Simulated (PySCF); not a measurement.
# Field gradients at the hydrogen positions

Species: C₅H₁₃P₃.
Z-matrix (Å and degrees, GFN2-xTB geometry), rows numbered from 1:
```
P 
C   1  1.8633
P   2  1.8590  1  107.25
C   3  1.8620  2   98.35  1  -170.55
C   4  1.5259  3  110.42  2   164.50
P   5  1.8639  4  110.14  3   -73.56
C   6  1.8641  5   97.21  4    65.32
C   7  1.5254  6  110.41  5   -65.31
H   1  1.3951  2   95.79  3  -161.72
H   1  1.3932  2   95.13  3   -68.94
H   2  1.0931  1  110.54  3   119.02
H   2  1.0948  1  109.42  3  -120.53
H   4  1.0951  3  107.67  2   -75.22
H   4  1.0958  3  109.94  2    42.50
H   5  1.0945  4  110.24  3   167.87
H   5  1.0942  4  110.40  3    48.31
H   6  1.4024  5   95.40  4   161.39
H   7  1.0944  6  107.45  5   174.48
H   7  1.0944  6  110.01  5    56.66
H   8  1.0959  3  109.87  2   -42.04
H   8  1.0955  3  107.31  2    75.40
```

Level: PBE0/pcSseg-1 (PySCF, non-relativistic); Q(2H) = 0.00286 b; rigid geometry, the same for H and D, with no vibrational averaging.

Problem. Rank these positions by the coupling χzz of a deuteron there, largest first.
A. H13 (methylene hydrogen)
B. H9 (P–H hydrogen)
C. H17 (P–H hydrogen)

Solution. A (203 kHz), B (135 kHz), C (130 kHz).

Problem. Tabulate Vzz, the asymmetry η and χzz = 234.96 MHz × Q × Vzz for every hydrogen position.

Solution. 
| atom | bonded to | bond length (Å) | Vzz (au) | η | χzz (kHz) |
| --- | --- | --- | --- | --- | --- |
| H9 | P1 | 1.395 | 0.2012 | 0.08 | 135 |
| H10 | P1 | 1.393 | 0.2012 | 0.08 | 135 |
| H11 | C2 | 1.093 | 0.3078 | 0.01 | 207 |
| H12 | C2 | 1.095 | 0.3040 | 0.01 | 204 |
| H13 | C4 | 1.095 | 0.3024 | 0.02 | 203 |
| H14 | C4 | 1.096 | 0.2976 | 0.02 | 200 |
| H15 | C5 | 1.095 | 0.3031 | 0.02 | 204 |
| H16 | C5 | 1.094 | 0.3004 | 0.02 | 202 |
| H17 | P6 | 1.402 | 0.1931 | 0.07 | 130 |
| H18 | C7 | 1.094 | 0.3030 | 0.02 | 204 |
| H19 | C7 | 1.094 | 0.2999 | 0.02 | 202 |
| H20 | C8 | 1.096 | 0.2980 | 0.03 | 200 |
| H21 | C8 | 1.095 | 0.2980 | 0.02 | 200 |

Problem. Average by the element that carries the hydrogen.

Solution. on P: 133 kHz over 3 positions, mean bond length 1.397 Å; on C: 203 kHz over 10 positions, mean bond length 1.095 Å.

Problem. Give the 2H NMR doublet splittings at H17 for a magnetic field along the z, y and x axes of the gradient: 3χ/2, 3χ(1 + η)/4, 3χ(1 − η)/4.

Solution. With |χ| = 129.8 kHz and η = 0.073: 195, 104 and 90 kHz, to first order and without motion.

The structure is a single GFN2-xTB conformer in the gas phase; no vibrational or solvent corrections. GFN2-xTB bond lengths can be off by several hundredths of an ångström, more for odd bonds, and the gradients follow them. The small basis limits the accuracy of the gradients.

Run time: the PBE0/pcSseg-1 NMR shielding run behind this (21 atoms in its input) took 37 s of wall time on one thread of Arm Neoverse V2, with a peak memory of 1.1 GiB. The host was shared, so the time is rough.
